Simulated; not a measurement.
The mean radii <r> (bohr) of the occupied orbitals of an atom or ion are listed with their occupations. Calculated with a radial shooting solver on a logarithmic mesh with Libxc functionals: scalar-relativistic Kohn-Sham, exchange-only LDA, spin-polarised, spherical densities, point nucleus.

orbital  occ.      <r>
1s down     1  0.01480
1s up       1  0.01480
2s up       1  0.06222
2s down     1  0.06222
2p up       3  0.05721
2p down     3  0.05721
3s up       1   0.1598
3s down     1   0.1598
3p up       3   0.1626
3p down     3   0.1625
3d up       5   0.1474
3d down     5   0.1473
4s up       1   0.3320
4s down     1   0.3322
4p up       3   0.3489
4p down     3   0.3492
4d up       5   0.3513
4d down     5   0.3516
4f up       2   0.3288

Name the element and its charge. Open shells, if any, are filled with parallel spins first.

Answer. Z = 87, francium, charge +39: Fr39+ in [Kr] 4d10 4f2. The 1s radius gives Z: for a bare nucleus <r> = (2 gamma + 1)/(2Z) with gamma = sqrt(1 - (Z/c)^2), 0.01463 bohr for Z = 87, and screening makes it slightly larger (0.01480 here). The occupations add up to 48, and the charge is Z minus that.

Time and hardware: the run behind this took 0.24 s of wall time on one thread (processor not recorded).
